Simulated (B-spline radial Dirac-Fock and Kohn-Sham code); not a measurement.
# Widths and yields of inner-shell holes in Pa³⁺

System: the Pa³⁺ ion, configuration [Rn] 5f2, inside a Watson sphere of charge -3 and radius 2 Å (a model of the Madelung potential; inside it an electron's potential energy is raised by 21.6 eV).

Calculated with a B-spline atomic structure program, using a relativistic independent-particle model: LDA orbitals of the hole state, radiative multipoles to third order, Auger rates from the Coulomb interaction with a continuum orbital, Dirac-Fock energies.

Partial widths are in eV. Coster-Kronig decay leaves a hole in the same principal shell; its rates are the weakest part of the model, often 1.5 to 2.5 times too large and more for N holes. Holes without an open Auger channel, or with an unreliable SCF state, are not listed.

```
hole  radiative  Auger  Coster-Kronig  total  fluorescence yield  lifetime (fs)
   K       86.9   2.02              0   89.0               0.977        0.00740
  L1       2.32   2.23           11.7   16.2               0.143         0.0405
  L2       4.01   3.10           1.14   8.25               0.486         0.0798
  L3       3.40   4.53              0   7.93               0.428         0.0830
  M1      0.108   1.61           17.9   19.6             0.00550         0.0336
  M2      0.118   1.72           12.8   14.7             0.00801         0.0449
  M3      0.130   2.37           8.11   10.6              0.0123         0.0621
  M4      0.167   3.22          0.248   3.63              0.0459          0.181
  M5      0.155   3.44              0   3.59              0.0430          0.183
  N1    0.00602  0.409           13.9   14.3            0.000420         0.0459
  N2    0.00761  0.445           12.7   13.2                   ?              ?
  N3    0.00536  0.501           9.10   9.61            0.000558         0.0685
  N4    0.00378  0.610           5.50   6.11            0.000619          0.108
  N5    0.00294  0.698           5.91   6.61            0.000446         0.0996
  N6   0.000106  0.188              0  0.188            0.000562           3.49
  N7   9.64e-05  0.215              0  0.215            0.000447           3.06
```

Problem. What are the fluorescence yield and the lifetime of the N2 hole?

Solution. The yield is the radiative width over the total, 0.000578, and the lifetime is ħ/Γ = 0.0500 fs.
